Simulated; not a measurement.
The hassium ion Hs0.5+, configuration [Rn] 5f14 6d4.5 7s2 7p1 (fractional occupations, a model configuration).

Method: scalar-relativistic Kohn-Sham, PBE, spin-unpolarised, spherical densities, finite nucleus; Fermi nuclear charge, rms radius 5.97 fm (estimated from 0.836 A^(1/3) + 0.57 fm); computed with a radial shooting solver on a logarithmic mesh with Libxc functionals.

Energy parts (Ry):
| part | energy |
|---|---|
| total | -85049.5606 |
| kinetic | 109229.9385 |
| electron-nucleus | -223612.5863 |
| Hartree | 30605.0679 |
| exchange-correlation | -1271.9807 |

Orbitals (lengths in bohr, moments of r in powers of bohr):
| orbital | occ. | eigenvalue (Ry) | <r^4> |
|---|---|---|---|
| 1s | 2 | -12798.57 | 7.843e-08 |
| 2s | 2 | -2559.641 | 9.793e-06 |
| 2p | 6 | -1972.466 | 0.00001107 |
| 3s | 2 | -679.0152 | 0.0003466 |
| 3p | 6 | -521.4263 | 0.0004873 |
| 3d | 10 | -418.0489 | 0.0003890 |
| 4s | 2 | -189.9264 | 0.006529 |
| 4p | 6 | -138.8436 | 0.01018 |
| 4d | 10 | -99.46163 | 0.01240 |
| 4f | 14 | -61.77687 | 0.01162 |
| 5s | 2 | -47.52258 | 0.09797 |
| 5p | 6 | -30.73387 | 0.1748 |
| 5d | 10 | -16.68143 | 0.3117 |
| 6s | 2 | -8.32514 | 1.928 |
| 6p | 6 | -4.08091 | 5.050 |
| 5f | 14 | -3.79533 | 0.9992 |
| 7s | 2 | -0.99737 | 87.04 |
| 6d | 4.5 | -0.90292 | 33.08 |
| 7p | 1 | -0.37732 | 484.3 |

The highest occupied level is 7p at -5.134 eV. The density falls to 0.001 e/bohr^3 at r = 4.77 bohr. Summed over all electrons, <r^2> = 86.33 bohr^2, which gives a Langevin (diamagnetic) susceptibility term of -68.4 x 10^-6 cm^3/mol.

Timing: the calculation behind this took 0.26 s of wall time on one thread of Arm Neoverse N1. The host was shared with other jobs, which can slow a run.
